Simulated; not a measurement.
Er4+, 64 electrons, occupied as [Kr] 4d10 4f10 5s2 5p5.75 6s0.25 (fractional occupations, a model configuration).

Calculated with a radial shooting solver on a logarithmic mesh with Libxc functionals: scalar-relativistic Kohn-Sham, PBEsol, spin-polarised, spherical densities, point nucleus; open shells are filled with parallel spins first (spin-orbit coupling, left out, can overturn this in heavy ions).

Energy parts (hartree):
| part | energy |
|---|---|
| total | -13078.6471 |
| kinetic | 14181.0172 |
| electron-nucleus | -31973.9179 |
| Hartree | 4985.8118 |
| exchange-correlation | -271.5582 |

Orbitals (lengths in bohr, moments of r in powers of bohr; <r^-3> diverges for s and p1/2):
\begin{tabular}{lrrr}
orbital & occ. & eigenvalue (hartree) & <r^-3> \\ \hline
1s up & 1 & -2109.786 & - \\
1s down & 1 & -2109.785 & - \\
2s up & 1 & -356.1913 & - \\
2s down & 1 & -356.1884 & - \\
2p up & 3 & -315.2917 & 14310 \\
2p down & 3 & -315.2892 & 14310 \\
3s up & 1 & -81.50535 & - \\
3s down & 1 & -81.43450 & - \\
3p up & 3 & -69.06725 & 3081 \\
3p down & 3 & -68.99649 & 3085 \\
3d up & 5 & -53.48727 & 408.8 \\
3d down & 5 & -53.43276 & 409.5 \\
4s up & 1 & -17.81679 & - \\
4s down & 1 & -17.67259 & - \\
4p up & 3 & -13.71399 & 702.0 \\
4p down & 3 & -13.57231 & 700.7 \\
4d up & 5 & -8.21885 & 78.75 \\
4d down & 5 & -8.07980 & 78.49 \\
5s up & 1 & -3.73756 & - \\
5s down & 1 & -3.66438 & - \\
5p up & 3 & -2.70252 & 106.0 \\
5p down & 2.75 & -2.64465 & 102.9 \\
4f up & 7 & -2.18268 & 12.05 \\
4f down & 3 & -2.05319 & 11.84 \\
6s up & 0.25 & -1.26353 & - \\
6s down & 0 & -1.23394 & - \\
\end{tabular}

The highest occupied level is 6s up at -34.383 eV. Summed over all electrons, <r^2> = 31.61 bohr^2, which gives a Langevin (diamagnetic) susceptibility term of -25 x 10^-6 cm^3/mol. Spin moment in Bohr magnetons: 4.5. The density falls to 0.001 e/bohr^3 at r = 3.23 bohr.

The calculation behind this took 0.39 s on one thread (processor not recorded).
